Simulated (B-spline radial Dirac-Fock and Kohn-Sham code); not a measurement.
**Satellites and hypersatellites of the K lines of Cf**

System: atomic californium, 1s2 2s2 2p6 3s2 3p6 3d10 4s2 4p6 4d10 4f14 5s2 5p6 5d10 5f10 6s2 6p6 7s1 7p1 (not the ground configuration).

The run's input, task.json:

```json
{"items": [{
  "Z": 98,
  "q": 0,
  "cfg": [[1, 0, 2], [2, 0, 2], [2, 1, 6], [3, 0, 2], [3, 1, 6], [3, 2, 10], [4, 0, 2], [4, 1, 6], [4, 2, 10], [4, 3, 14], [5, 0, 2], [5, 1, 6], [5, 2, 10], [5, 3, 10], [6, 0, 2], [6, 1, 6], [7, 0, 1], [7, 1, 1]],
  "A": 251,
  "rrms": 5.8435,
  "do": ["binding", "quiet", "double"]
}]}
```

Launch: `python xray_run.py task.json out`

These are calculated numbers from a B-spline atomic structure program; the model is relaxed Dirac-Fock hole states (ΔSCF) with Breit and QED corrections and a finite nucleus. Each two-hole energy is an average over J within one jj subconfiguration, not an observable level; in light atoms, where LS coupling holds, the j-resolved values are not observed lines, and for a K spectator the Kα1 hypersatellite is nearly forbidden. Electron correlation is not included.

Lines without a spectator: Kα2 (K-L2) 109827.5 eV, Kα1 (K-L3) 115029.7 eV, Kβ3 (K-M2) 128581.0 eV, Kβ1 (K-M3) 129809.3 eV. Shifts in eV with one spectator hole (a dash: not computed, or left out as unreliable):

| spectator hole | Kα2 | Kα1 | Kβ3 | Kβ1 |
| --- | --- | --- | --- | --- |
| K (1s) | +1576.2 | +1807.3 | +2076.5 | +2132.5 |
| L2 (2p1/2) | +231.7 | +346.9 | – | +576.8 |
| L3 (2p3/2) | +115.8 | +149.0 | +330.6 | – |
| M2 (3p1/2) | – | +61.4 | +99.6 | +120.2 |
| M3 (3p3/2) | +20.48 | – | +64.1 | +68.9 |
| M4 (3d3/2) | +5.48 | +3.88 | – | – |
| M5 (3d5/2) | -1.06 | +5.37 | – | – |
